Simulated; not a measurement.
Reactions of C3H6Ge, SMILES `[GeH3][C]1=CC1`.

Calculated with an electronic-structure code (gas phase, PBE0-D4/def2-TZVP geometries, no zero-point term in ΔE). CCSD(T)/CBS is the MP2 limit (def2-TZVPP, def2-QZVPP) plus CCSD(T) − MP2 in def2-TZVPP, frozen cores. This one scheme is used for every species. Functionals use def2-TZVPP. For Ge outer-core shells are correlated without core-valence functions, which leaves a few kJ/mol of doubt a bond. Scalar relativity is left out up to krypton. One conformer a species, not always the lowest.

```
                                                           reaction  ωB97M-V (kJ/mol)  PBE-D4 (kJ/mol)  MP2/CBS(def2) (kJ/mol)  HF/CBS(def2) (kJ/mol)  CCSD(T)/CBS(def2) (kJ/mol)
`[GeH3][C]1=CC1` + `CO[SiH](O)F` → `CO[SiH](F)[O][GeH3]` + `C1=CC1`               -32              -23                     -26                    -48                         -29
      `[GeH3][C]1=CC1` + `N[SiH2]S` → `N[SiH2][S][GeH3]` + `C1=CC1`               -44              -45                     -44                    -42                         -43
                 `[GeH3][C]1=CC1` + `BN` → `B[NH][GeH3]` + `C1=CC1`                11               16                      13                      5                          11
                          `[GeH3][C]1=CC1` + NH₃ → `NC1=CC1` + GeH₄                36               24                      52                     35                          49
     `[GeH3][C]1=CC1` + `B[SiH2]O` → `O[SiH2][BH][GeH3]` + `C1=CC1`                 6               -4                      12                     19                           5
  `[GeH3][C]1=CC1` + `B1O[SiH2]1` → `[GeH3][B]1O[SiH2]1` + `C1=CC1`                 5               -3                      10                     16                           4
                          `[GeH3][C]1=CC1` + H₂O → `OC1=CC1` + GeH₄                64               54                      89                     63                          81
    `[GeH3][C]1=CC1` + `CC[SiH3]` → `[SiH3]C[CH2][GeH3]` + `C1=CC1`                27               27                      27                     36                          26
```

Largest T1 diagnostic: 0.017, for `B1O[SiH2]1`.

Wall times of runs on species here (3 to 14 atoms): PBE-D4/def2-TZVPP single point (19 runs), 0.25 to 10 s each on 2 to 4 threads, plus one NVIDIA H100 GPU for 2 of the runs; wB97M-V/def2-TZVPP single point (19 runs), 0.55 to 29 s each on 2 to 4 threads, plus one NVIDIA H100 GPU for 2 of the runs; MP2/def2-QZVPP single point (14 runs), 4.9 to 70 s each on 2 to 4 threads, plus one NVIDIA H100 GPU for 2 of the runs; PBE0-D4/def2-TZVP vibrational analysis (16 runs), 0.8 s to 6.4 min each on 2 to 4 threads, plus one NVIDIA H100 GPU for one of the runs. They ran on various AMD EPYC and Arm Neoverse processors (where recorded). Some hosts and some GPUs were shared with other jobs. The program was a development build.
